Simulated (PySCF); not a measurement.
**Where the electron goes**

Ag(CO)(CF3), C₂AgF₃O (singlet state).
Geometry (PBE0-D3(BJ)/def2-SVP, Å), atoms numbered from 1 in this order:
```xyz
7
C2AgF3O angstrom
Ag    -0.0112    0.0102    0.6854
C     -0.0360    0.0852    2.7405
O     -0.0476    0.1273    3.8642
C      0.0176   -0.0468   -1.4214
F     -1.0970   -0.5921   -1.9612
F      1.0487   -0.7643   -1.9254
F      0.1255    1.1805   -1.9821
```

Method used: TDDFT CAM-B3LYP/def2-SVPD, vertical, gas phase, core orbitals frozen in the response, def2 core potentials past Kr in PySCF 2.14.0, density-fitted response routines. Spin–orbit coupling is left out.

Kohn–Sham orbitals with the atoms that hold most of them (Löwdin shares over 4%, at most four atoms; ? is withheld):

```json
{"orbital": "HOMO-3", "ε (eV)": "-12.18", "atoms": "Ag1 98%"}
{"orbital": "HOMO-2", "ε (eV)": "-12.18", "atoms": "Ag1 97%"}
{"orbital": "HOMO-1", "ε (eV)": "-11.74", "atoms": "?"}
{"orbital": "HOMO", "ε (eV)": "-8.56", "atoms": "C4 32%, Ag1 31%, F7 12%, F6 12%"}
{"orbital": "LUMO", "ε (eV)": "-1.82", "atoms": "C2 45%, O3 30%, Ag1 23%"}
{"orbital": "LUMO+1", "ε (eV)": "-1.82", "atoms": "C2 45%, O3 30%, Ag1 23%"}
{"orbital": "LUMO+2", "ε (eV)": "0.76", "atoms": "Ag1 75%, C2 11%, C4 5%, O3 5%"}
```

Task: Which atoms hold the HOMO-1, and with what shares?

Result: Ag1 (bonded to 2 C) 68%; C2 (bonded to Ag and O) 11%; F5 (bonded to C) 4%; F6 (bonded to C) 4%. By element: silver 68%, carbon 11% or more, fluorine 9% or more.

Within 0.005 eV of a neighbour in this list lie HOMO-3/HOMO-2 and LUMO/LUMO+1 (point group found: C3v); within a degenerate set the shares of single atoms can hang on how the components are chosen.

Task: The HOMO–LUMO gap is 6.75 eV. Where does the response calculation put the lowest singlet, and from which orbitals?

Result: S1 is at 3.87 eV (f = 0.028), 2.88 eV below the gap, made of HOMO→LUMO/LUMO+1 (≥97%). S1/S2 lie within about 0.01 eV of each other. 

For S1 the Löwdin share of silver is 31% in HOMO and 23% in LUMO.

Next come S2 at 3.87 eV (f 0.028), HOMO→LUMO/LUMO+1 (≥97%); S3 at 6.28 eV (f 0.0000), HOMO-1→LUMO/LUMO+1 (≥82%), HOMO→LUMO+3 (13%); S4 at 6.28 eV (f 0.0001), HOMO-1→LUMO/LUMO+1 (≥82%), HOMO→LUMO+4 (13%); S5 at 6.31 eV (f 0.0000), HOMO-3/HOMO-2→LUMO/LUMO+1 (97%).

Orbitals of the list HOMO-3 to LUMO+2 that lie within 0.01 eV of each other are written together with a slash and their weights summed (≥ marks a lower bound); for degenerate orbitals outside that list single weights are arbitrary.

Hardware: one thread of an x86-64 server, no GPU, on a shared host. Cost: 51 s wall.
